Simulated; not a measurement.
Reactions of `[CH3][Al]([OH])[Br]`.

Computed with an electronic-structure code on PBE0-D4/def2-TZVP structures; ΔE is electronic, products minus reactants. CCSD(T)/CBS is the MP2 limit (def2-TZVPP, def2-QZVPP) plus CCSD(T) − MP2 in def2-TZVPP, frozen cores. This one scheme is used for every species. Double bonds are as drawn, so ΔE can hold a change between cis and trans. For Br outer-core shells are correlated without core-valence functions, which leaves a few kJ/mol of doubt a bond. Scalar relativity is left out up to krypton. Each species was taken in one conformer, which may not be the lowest.

(1) Order these by ΔE at CCSD(T)/CBS, lowest first. (Estimate.)
A. `[CH3][Al]([OH])[Br]` + HCl → `[OH][Al]([Cl])[Br]` + CH₄
B. `[CH3][Al]([OH])[Br]` + H₂ → `[CH3][AlH][Br]` + H₂O
C. `[CH3][Al]([OH])[Br]` + NH₃ → `[CH3][Al]([NH2])[Br]` + H₂O
D. `[CH3][Al]([OH])[Br]` + H₂S → `[CH3][Al]([SH])[Br]` + H₂O
E. `[CH3][Al]([OH])[Br]` + `BrB1CC1` → `[OH][Al]([Br])[Br]` + `CB1CC1`
F. `[CH3][Al]([OH])[Br]` + `C/N=C\[SiH3]` → `[CH3][Al]([OH])[SiH3]` + `C/N=C\Br`
G. `[CH3][Al]([OH])[Br]` + `O[SiH](O)S[SiH2]Cl` → `[CH3][Al]([Cl])[Br]` + `O[SiH2]S[SiH](O)O`
H. `[CH3][Al]([OH])[Br]` + `COCC#N` → `C[O][Al]([CH3])[OH]` + `N#CCBr`

Largest T1 diagnostic: 0.013, for `[CH3][Al]([OH])[SiH3]`.

Answers

(1) A (-153.6 kJ/mol), E (-76.2 kJ/mol), G (-28.4 kJ/mol), D (+22.1 kJ/mol), H (+30.3 kJ/mol), C (+44.1 kJ/mol), B (+124.0 kJ/mol), F (+175.7 kJ/mol).

Wall times of runs on species here: PBE0-D4/def2-TZVP vibrational analysis (21 runs), 0.15 s to 5.5 min each. They ran on 2 to 4 threads of various AMD EPYC, Arm Neoverse and Intel Xeon processors (where recorded), plus one NVIDIA H100 GPU for one of the runs. Some shared hosts and GPUs; development build.
